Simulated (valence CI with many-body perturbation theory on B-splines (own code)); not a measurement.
**From CI to CI+MBPT in Mc**

Computed by valence CI with perturbative core correlation (CI+MBPT): five valence electrons over a frozen Dirac-Fock core [Rn] 5f14 6d10, radial functions for each j: 9 s, 9 p, 8 d, 6 f, 3 g, 1 h, with the one-electron correlation potential Σ1, the two-electron term Σ2, the three-electron term Σ3, Breit, model QED; selected CI, second order for the rest, scaled by the run's own slope (own B-spline code, finite nucleus).

Mean errors against measured p-block spectra of neutral and singly charged atoms are about 60 cm⁻¹ for light ones, 150 cm⁻¹ for heavy ones and 200 to 350 for 6p and 7p shells, the worst levels three or four times that.

Each rung adds one term. CI alone is the Dirac-Coulomb CI over the frozen core; QED comes last and gives the full result, which names the levels. Energies are above (7s^2 7p1/2^2 7p3/2) J=3/2 on the same rung, in eV. A blank means that the level has no clear partner on that rung.

Levels are named by their leading jj configuration (3d3/2^4 stands for four electrons in 3d with j = 3/2), which in mixed levels can hold well under half, so a name can repeat and another be missing.

| Level | CI alone | Σ1 | Σ2 | Σ3 | Breit | QED | Full |
| --- | --- | --- | --- | --- | --- | --- | --- |
| (7s^2 7p1/2^2 8s) J=1/2 | 1.943 | +0.3065 | -0.2463 | +0.0602 | +0.0120 | +0.0072 | 2.082 |
| (7s^2 7p1/2^2 8p1/2) J=1/2 | 2.947 | +0.3286 | -0.2470 | +0.0598 | +0.0139 | +0.0030 | 3.105 |
| (7s^2 7p1/2^2 8p3/2) J=3/2 | 3.383 | +0.3331 | -0.2362 | +0.0604 | +0.0087 | +0.0038 | 3.553 |
| (7s^2 7p1/2^2 7d3/2) J=3/2 | 3.452 | +0.3640 | -0.2176 | +0.0618 | +0.0092 | +0.0025 | 3.672 |
| (7s^2 7p1/2^2 7d5/2) J=5/2 | 3.522 | +0.3643 | -0.2331 | +0.0644 | +0.0097 | +0.0027 | 3.730 |
| (7s^2 7p1/2^2 9s) J=1/2 | 3.716 | +0.3552 | -0.3028 | +0.0601 | +0.0121 | +0.0045 | 3.845 |
| (7s^2 7p1/2^2 9p1/2) J=1/2 | 4.040 | +0.3581 | -0.2990 | +0.0598 | +0.0122 | +0.0030 | 4.174 |
| (7s^2 7p1/2^2 9p3/2) J=3/2 |  |  |  | +0.0606 | +0.0099 | +0.0039 | 4.335 |
| (7s^2 7p1/2^2 8d3/2) J=3/2 | 4.208 | +0.3688 | -0.2456 | +0.0599 | +0.0102 | +0.0028 | 4.404 |
| (7s^2 7p1/2^2 8d5/2) J=5/2 | 4.238 | +0.3692 | -0.2494 | +0.0603 | +0.0103 | +0.0029 | 4.431 |
| (6f5/2 7s^2 7p1/2^2) J=5/2 | 4.262 | +0.3734 | -0.2618 | +0.0593 | +0.0106 | +0.0040 | 4.447 |
| (6f7/2 7s^2 7p1/2^2) J=7/2 | 4.264 | +0.3723 | -0.2619 | +0.0594 | +0.0113 | +0.0030 | 4.448 |
| (7s^2 7p1/2^2 10s) J=1/2 | 4.323 | +0.3652 | -0.2909 | +0.0600 | +0.0120 | +0.0039 | 4.473 |
| (7s^2 7p1/2^2 10p1/2) J=1/2 | 4.469 | +0.3661 | -0.2870 | +0.0598 | +0.0117 | +0.0030 | 4.622 |

The middle columns are the shifts that each term adds.

Question: How does the ionisation energy move along the ladder, and which term matters most?

Answer: CI alone 5.1249, + Σ1 5.4968, + Σ2 5.2299, + Σ3 5.2896, + Breit 5.3020, + QED 5.3055 eV. The largest step is Σ1, 0.3720 eV.

Run time: the run behind this took 4.5 min (wall time) on one thread of Intel Xeon at 2.3 GHz. The host was shared, so the time is rough.
